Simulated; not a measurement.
Consider the cleavage of the B–Al bond: `C[B](C)[AlH2]` + `O=CO` → `CB(C)OC=O` + `[AlH3]`.

Isolated molecules relaxed with PBE0-D4/def2-TZVP; ΔE leaves out vibrations. CBS: MP2 limit from def2 TZ/QZ plus the TZ coupled-cluster correction, frozen cores. This one scheme is used for every species. DFT in def2-TZVPP. B3LYP here is the variant with VWN-RPA as its local correlation; programs differ in this. HSE06 is defined as in plane-wave codes. Each species was taken in one conformer, which may not be the lowest.

`C[B](C)[AlH2]`:

```xyz
12

C     0.917    0.813    1.000
B     0.012   -0.012    0.022
C    -0.159   -1.544    0.311
Al   -0.954    0.918   -1.649
H     1.416    1.692    0.585
H     0.211    1.200    1.754
H     1.645    0.208    1.552
H     0.639   -2.018   -0.285
H    -1.090   -2.006   -0.021
H     0.036   -1.825    1.352
H    -2.373    1.643   -1.513
H    -0.301    0.931   -3.108
```

`O=CO`:

```xyz
5

O    -1.252   -0.346   -0.310
C    -0.274   -0.056    0.310
O     0.917    0.230   -0.222
H    -0.219    0.017    1.406
H     0.828    0.156   -1.184
```

`CB(C)OC=O`:

Cartesian coordinates in Å:
```
C -0.105 1.185 -1.429
B 0.004 0.160 -0.256
C -1.156 -0.805 0.143
O 1.245 0.134 0.386
C 1.521 -0.468 1.554
O 0.742 -0.690 2.428
H -0.069 0.636 -2.379
H 0.693 1.928 -1.443
H -1.074 1.692 -1.423
H -1.718 -0.344 0.964
H -1.856 -0.957 -0.682
H -0.822 -1.772 0.523
H 2.596 -0.697 1.614
```

`[AlH3]`:

```xyz
4

Al    0.000    0.000    0.000
H    -1.045    0.371    1.134
H    -0.441   -0.919   -1.215
H     1.486    0.548    0.081
```

| level | ΔE (kJ/mol) | difference from CCSD(T)/CBS |
| --- | --- | --- |
| revPBE-D4 | -131.5 | 17.2 |
| B3LYP-D4 | -149.6 | -0.9 |
| HSE06-D4 | -136.2 | 12.5 |
| ωB97X-V | -149.2 | -0.5 |
| ωB97M-V | -152.6 | -3.9 |
| B3LYP | -146.7 | 2.0 |
| MP2/def2-SVP | -166.2 | -17.5 |
| CCSD/def2-SVP | -161.5 | -12.8 |
| CCSD(T)/def2-SVP | -161.6 | -12.9 |
| CCSD/CBS(def2) | -149.8 | -1.1 |
| CCSD(T)/CBS | -148.7 | 0 |

Largest T1 diagnostic among the species: 0.016.

From BLYP to BHLYP (50 % exact exchange), in def2-TZVPP and without D4, ΔE moves by −16.3 kJ/mol. At CCSD(T), def2-SVP lies −12.9 kJ/mol from the extrapolated value and def2-TZVPP −1.8 kJ/mol.

CCSD(T)/CBS has its own doubt, a few kJ/mol and more with outer-core shells, so smaller differences from it don't rank the levels.

Wall-clock times of runs on species here (4 to 13 atoms): HSE06-D4/def2-TZVPP single point, 0.4 s on 2 threads; PBE-D4/def2-TZVPP single point (4 runs), 0.4 to 4 s each on 2 to 4 threads; CCSD(T)/def2-SVP single point (4 runs), 0.15 to 12 s each on 2 to 4 threads; B97M-V/def2-TZVPP single point (4 runs), 1 to 14 s each on 2 to 4 threads; PBE0-D4/def2-TZVP relaxation (4 runs), 1.1 to 57 s each on 2 to 4 threads; CCSD(T)/def2-TZVPP single point (4 runs), 0.85 s to 9.5 min each on 2 to 4 threads. They ran on AMD EPYC or Arm Neoverse V1 (where recorded). Some hosts were shared, so the times are rough. The program was a development build.
